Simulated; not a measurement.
Pm+, 60 electrons, occupied as [Xe] 4f5 6s1. Method: Dirac Kohn-Sham, AM05, spin-unpolarised, spherical densities, finite nucleus; open shells fill j = l - 1/2 first; Fermi nuclear charge, rms radius 4.962 fm; computed with a radial shooting solver on a logarithmic mesh with Libxc functionals.

Unscreened Slater integrals over Kohn-Sham orbitals (cm^-1). Large and small components are both included. Empty in this configuration: 4f7/2.

| integral | value |
|---|---|
| F0(6s1/2,6s1/2) | 49878 |
| F0(6s1/2,4f5/2) | 64435 |
| G3(6s1/2,4f5/2) | 2980.7 |
| F0(6s1/2,5p3/2) | 61735 |
| G1(6s1/2,5p3/2) | 5148.9 |
| F0(6s1/2,5p1/2) | 62115 |
| G1(6s1/2,5p1/2) | 4365.6 |
| F0(6s1/2,4f7/2) | 64353 |
| G3(6s1/2,4f7/2) | 3086.1 |
| F0(4f5/2,4f5/2) | 199980 |
| F2(4f5/2,4f5/2) | 90974 |
| F4(4f5/2,4f5/2) | 56327 |
| F0(4f5/2,5p3/2) | 135010 |
| F2(4f5/2,5p3/2) | 48741 |
| G2(4f5/2,5p3/2) | 28639 |
| G4(4f5/2,5p3/2) | 21360 |
| F0(4f5/2,5p1/2) | 140960 |
| G2(4f5/2,5p1/2) | 32194 |
| F0(4f5/2,4f7/2) | 198380 |
| F2(4f5/2,4f7/2) | 90122 |
| F4(4f5/2,4f7/2) | 55778 |
| G2(4f5/2,4f7/2) | 89971 |
| G4(4f5/2,4f7/2) | 55689 |
| G6(4f5/2,4f7/2) | 39856 |
| F0(5p3/2,5p3/2) | 115050 |
| F2(5p3/2,5p3/2) | 61782 |
| F0(5p3/2,5p1/2) | 118170 |
| G2(5p3/2,5p1/2) | 62935 |
| F0(5p3/2,4f7/2) | 134460 |
| F2(5p3/2,4f7/2) | 48953 |
| G2(5p3/2,4f7/2) | 29141 |
| G4(5p3/2,4f7/2) | 21666 |
| F0(5p1/2,5p1/2) | 121630 |
| F0(5p1/2,4f7/2) | 140350 |
| G4(5p1/2,4f7/2) | 24126 |
| F0(4f7/2,4f7/2) | 196810 |
| F2(4f7/2,4f7/2) | 89295 |
| F4(4f7/2,4f7/2) | 55246 |
| F6(4f7/2,4f7/2) | 39532 |

Time and hardware: the calculation behind this took 0.25 s on one thread (processor not recorded).
